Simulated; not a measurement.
## Molecular dynamics of FGeH₂

The input (input.yaml):

```yaml
crystal:
  periodic: [false, false, false]
  atoms:
    - { symbol: F, position_ang: [0.152343, -0.560663, 1.363612] }
    - { symbol: Ge, position_ang: [0.305101, -0.233662, -0.238651] }
    - { symbol: H, position_ang: [-1.210577, -0.623638, -0.686588] }
    - { symbol: H, position_ang: [0.741043, 1.36165, 0.13] }
magnetization:
  spin_polarized: true
  initial_magnetization: 1
basis:
  gaussian: { orbitals: def2-SVP }
hamiltonian:
  xc: pbe0
  dispersion: d4
md:
  timestep: 0.25
  n_steps: 150
  ensemble: nvt_langevin
  temperature: 500.0
  initial_velocities: maxwell_boltzmann
  seed: 284591
  friction: 0.01
```

Launched with:

```bash
$ dft run input.yaml --threads 1 --pin off --max-ram 2048MiB --backend cpu --events-out ev --progress --plain --runs-dir out
```

It goes on from the last frame of an earlier run, with new velocities.

Output, in part (one step line in 6, the closing report, with atoms numbered from 0):

```
md step     0: t =     0.00 fs  T =   375.0 K  F+E_penalty+E_count = -59247.44386996 eV  E_kin = 0.193890 eV  (27 SCF iters)
md step     6: t =     1.50 fs  T =   367.6 K  F+E_penalty+E_count = -59247.44754711 eV  E_kin = 0.190046 eV  (26 SCF iters)
md step    12: t =     3.00 fs  T =   556.1 K  F+E_penalty+E_count = -59247.53304557 eV  E_kin = 0.287535 eV  (27 SCF iters)
md step    18: t =     4.50 fs  T =   741.5 K  F+E_penalty+E_count = -59247.66727274 eV  E_kin = 0.383379 eV  (27 SCF iters)
md step    24: t =     6.00 fs  T =   977.5 K  F+E_penalty+E_count = -59247.80246192 eV  E_kin = 0.505394 eV  (27 SCF iters)
md step    30: t =     7.50 fs  T =  1089.4 K  F+E_penalty+E_count = -59247.89232600 eV  E_kin = 0.563261 eV  (27 SCF iters)
md step    36: t =     9.00 fs  T =  1160.6 K  F+E_penalty+E_count = -59247.91860241 eV  E_kin = 0.600058 eV  (27 SCF iters)
md step    42: t =    10.50 fs  T =  1226.1 K  F+E_penalty+E_count = -59247.94610571 eV  E_kin = 0.633919 eV  (27 SCF iters)
md step    48: t =    12.00 fs  T =  1276.8 K  F+E_penalty+E_count = -59247.96294453 eV  E_kin = 0.660144 eV  (27 SCF iters)
md step    54: t =    13.50 fs  T =  1025.2 K  F+E_penalty+E_count = -59247.90271683 eV  E_kin = 0.530086 eV  (27 SCF iters)
md step    60: t =    15.00 fs  T =   716.7 K  F+E_penalty+E_count = -59247.79924441 eV  E_kin = 0.370585 eV  (27 SCF iters)
md step    66: t =    16.50 fs  T =   498.0 K  F+E_penalty+E_count = -59247.71069301 eV  E_kin = 0.257468 eV  (27 SCF iters)
md step    72: t =    18.00 fs  T =   389.9 K  F+E_penalty+E_count = -59247.66923340 eV  E_kin = 0.201577 eV  (25 SCF iters)
md step    78: t =    19.50 fs  T =   325.1 K  F+E_penalty+E_count = -59247.67626527 eV  E_kin = 0.168112 eV  (25 SCF iters)
md step    84: t =    21.00 fs  T =   383.9 K  F+E_penalty+E_count = -59247.70695703 eV  E_kin = 0.198513 eV  (27 SCF iters)
md step    90: t =    22.50 fs  T =   376.3 K  F+E_penalty+E_count = -59247.73217463 eV  E_kin = 0.194585 eV  (27 SCF iters)
md step    96: t =    24.00 fs  T =   364.7 K  F+E_penalty+E_count = -59247.74166299 eV  E_kin = 0.188545 eV  (25 SCF iters)
md step   102: t =    25.50 fs  T =   395.4 K  F+E_penalty+E_count = -59247.77847327 eV  E_kin = 0.204453 eV  (25 SCF iters)
md step   108: t =    27.00 fs  T =   473.9 K  F+E_penalty+E_count = -59247.84036925 eV  E_kin = 0.245013 eV  (25 SCF iters)
md step   114: t =    28.50 fs  T =   713.9 K  F+E_penalty+E_count = -59247.90965443 eV  E_kin = 0.369124 eV  (27 SCF iters)
md step   120: t =    30.00 fs  T =   828.4 K  F+E_penalty+E_count = -59247.95392553 eV  E_kin = 0.428338 eV  (27 SCF iters)
md step   126: t =    31.50 fs  T =   785.1 K  F+E_penalty+E_count = -59247.95426166 eV  E_kin = 0.405908 eV  (27 SCF iters)
md step   132: t =    33.00 fs  T =   740.1 K  F+E_penalty+E_count = -59247.92689637 eV  E_kin = 0.382637 eV  (27 SCF iters)
md step   138: t =    34.50 fs  T =   640.0 K  F+E_penalty+E_count = -59247.90345827 eV  E_kin = 0.330884 eV  (26 SCF iters)
md step   144: t =    36.00 fs  T =   563.8 K  F+E_penalty+E_count = -59247.89017345 eV  E_kin = 0.291530 eV  (25 SCF iters)
md step   150: t =    37.50 fs  T =   594.7 K  F+E_penalty+E_count = -59247.88024806 eV  E_kin = 0.307476 eV  (27 SCF iters)
Total energy: -59247.88026846 eV, -2177.3194402101 hartree
Atom 0 at     0.052177    -0.426478     1.482769 Å, force     0.136932    -0.207367     1.143935 eV/Å
Atom 1 at     0.348312    -0.297290    -0.205099 Å, force     0.429282     1.177573    -0.205421 eV/Å
Atom 2 at    -0.962567    -0.934121    -0.664820 Å, force    -0.337365     0.006322    -0.625773 eV/Å
Atom 3 at     0.577722     1.311006    -0.308185 Å, force    -0.228849    -0.976528    -0.312740 eV/Å
Dipole moment:     0.071421     0.006543    -0.430342 e Å
```

All steps were run. The mean temperature of the second half is 11 % above the set value. A run of 0.037 ps of so small a system gives no equilibrium averages.

The same pairs are bonded in the first frame and the last. Pairs count as bonded within 1.25 times the sum of covalent radii (0.12 Å more for H–H).

Last frame:

```xyz
4
Properties=species:S:1:pos:R:3
F 0.052 -0.426 1.483
Ge 0.348 -0.297 -0.205
H -0.963 -0.934 -0.665
H 0.578 1.311 -0.308
```

Run time: 7.8 min on 1 thread of Arm Neoverse N1 (shared host), peak memory 0.14 GiB.
